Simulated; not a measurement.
Program: an electronic-structure code. Geometries: PBE0-D4/def2-TZVP. ΔE: electronic, gas phase. CCSD(T)/CBS adds triple-zeta CCSD(T) − MP2 to the extrapolated MP2 energy (def2 sets, frozen cores). For Ge outer-core shells are correlated without core-valence functions, which leaves a few kJ/mol of doubt a bond. Scalar relativity is left out up to krypton. One conformer a species, not always the lowest.

Consider the redistribution: `[F][GeH2][SiH3]` + `OCCN[SiH3]` → `[OH][GeH]([F])[SiH3]` + `CCN[SiH3]`.

| species | HF/def2-QZVPP energy (Eh) |
| --- | --- |
| `[F][GeH2][SiH3]` | -2466.79314 |
| `OCCN[SiH3]` | -499.34459 |
| `[OH][GeH]([F])[SiH3]` | -2541.73185 |
| `CCN[SiH3]` | -424.45359 |

(1) Work out ΔE.

Largest T1 diagnostic among the species: 0.013.

Results:

(1) ΔE = (-2541.73185) + (-424.45359) − (-2466.79314) − (-499.34459) = -0.04771 Eh = -29.9 kcal/mol. CCSD(T)/CBS gives -30.3 kcal/mol.

Leaving LDA and LC-ωPBE aside and taking each functional with its dispersion term where it has one, the values, not all of them listed here, spread over 2.4 kcal/mol, from B2PLYP to PBE-D4. LDA lies +2.0 kcal/mol from PBE without D4. At CCSD(T), def2-SVP lies +3.5 kcal/mol from the extrapolated value and def2-TZVPP +0.2 kcal/mol.

Wall times of runs on species here (8 to 14 atoms): PBE-D4/def2-TZVPP single point (4 runs), 2.1 to 9.5 s each on 2 to 4 threads; CCSD(T)/def2-TZVPP single point (4 runs), 7 s to 5.7 min each on 2 to 4 threads, plus one NVIDIA H100 GPU for one of the runs. They ran on various AMD EPYC and Arm Neoverse processors. The hosts and some GPUs were shared with other jobs. The program was a development build.
